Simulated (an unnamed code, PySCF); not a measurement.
Pulling on the Al1–H2 bond in AlH5O2 (SMILES O.[OH][AlH2]) (multiplicity 1 held, fragments rigid). Energies count from the point at 1.584 Å.
Geometry at that point (charge 0, multiplicity 1):
```csv
atom,x (Å),y (Å),z (Å)
Al,0.6369,-0.3381,-0.2165
H,1.1816,-1.6142,0.5474
H,1.6371,0.6731,-0.9246
O,-0.9788,-0.4324,-0.8683
H,-1.4064,-1.2539,-1.1093
O,-0.1270,0.9155,1.1627
H,-1.0434,0.9007,0.8291
H,0.1975,1.8242,1.1170
```

Unrestricted levels (U-) break spin symmetry where that is lower. Active spaces are followed from a long bond inwards. Levels need not reach the same state.

Correlated levels freeze the cores. Rows in 3-21G, 6-31G* carry no dispersion term and start afresh at each structure (6-31G* with six Cartesian d functions). MP2/6-31G* freezes PySCF's default core.

Programs: unnamed code (Gaussian basis) for Hartree–Fock, density functionals and correlated methods; PySCF for 3-21G rows, 6-31G* rows. Values without a source in brackets are computed.

Other levels give for the energy at R = 5.068 Å: U-PBE/cc-pV(T+d)Z 357.9; U-B3LYP/cc-pV(T+d)Z 379.1; U-wB97X-V/cc-pV(T+d)Z 389.2; FIC-MRCISD+Q on CASSCF(2,2)/cc-pV(T+d)Z 382.5 kJ/mol.

Common cheap choices:

```json
[
 {"level": "R-HF/3-21G", "energy at R = 5.068 Å (kJ/mol)": "679.8"},
 {"level": "R-HF/6-31G*", "energy at R = 5.068 Å (kJ/mol)": "665.8"},
 {"level": "U-HF/6-31G*", "energy at R = 5.068 Å (kJ/mol)": "306.5"},
 {"level": "R-B3LYP/6-31G*", "energy at R = 5.068 Å (kJ/mol)": "500.5"},
 {"level": "R-MP2/6-31G*", "energy at R = 5.068 Å (kJ/mol)": "493.3"}
]
```

Doubts at one or more of the structures used: a restricted determinant that unrestricted orbitals would lower (R-HF/3-21G, R-HF/6-31G*, R-B3LYP/6-31G*, R-MP2/6-31G*); a spin-contaminated determinant (U-HF/6-31G*, U-PBE/cc-pV(T+d)Z, U-B3LYP/cc-pV(T+d)Z, U-wB97X-V/cc-pV(T+d)Z).

The unnamed code is a quantum-chemistry and plane-wave program.
